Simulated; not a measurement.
Reaction (hydrogenolysis of a B–Si bond): `CN([SiH3])B[SiH3]` + H₂ → `BN(C)[SiH3]` + SiH₄

Computed with an electronic-structure code on PBE0-D4/def2-TZVP structures; ΔE is electronic, products minus reactants. CCSD(T)/CBS adds triple-zeta CCSD(T) − MP2 to the extrapolated MP2 energy (def2 sets, frozen cores). This one scheme is used for every species. Functionals use def2-TZVPP. Each species was taken in one conformer, which may not be the lowest.

```csv
level,ΔE (kcal/mol)
r2SCAN-D4,-8.7
PBE0-D4,-8.3
ωB97X-V,-10.4
ωB97M-V,-10.7
SCS-MP2/def2-TZVPP,-12.0
CCSD/def2-TZVPP,-11.8
CCSD(T)/def2-TZVPP,-10.3
MP2/def2-QZVPP,-10.0
```

**Question.** What does CCSD(T)/CBS give? (Best estimate.)

**Answer.** The calculation gave: -9.7 kcal/mol. The listed levels differ from it by 1.0, 1.4, -0.7, -1.0, -2.3, -2.1, -0.6, -0.3 kcal/mol.

Largest T1 diagnostic among the species: 0.013.

The D4 term adds +3.2 kcal/mol with B3LYP and +1.8 kcal/mol with PBE0; it sums over pairs of atoms, weighted by their polarisabilities, and B3LYP, whose exchange is more repulsive, gets the larger term. From PBE to PBE0 (25 % exact exchange), in def2-TZVPP and without D4, ΔE moves by −1.4 kcal/mol.

B3LYP here is the variant with VWN-RPA as its local correlation; programs differ in this.

CCSD(T)/CBS has its own doubt, a few kJ/mol and more with outer-core shells, so smaller differences from it don't rank the levels.

Wall-clock times of runs on species here (2 to 15 atoms): PBE0-D4/def2-TZVPP single point (4 runs), 0.05 to 4.9 s each; wB97X-V/def2-TZVPP single point (4 runs), 0.15 to 14 s each; PBE0-D4/def2-TZVP relaxation (4 runs), 0.15 to 52 s each; CCSD(T)/def2-TZVPP single point (4 runs), 0.1 s to 11 min each. They ran on 2 to 4 threads of AMD EPYC 9R45 (where recorded). Some hosts were shared, and the program was a development build.
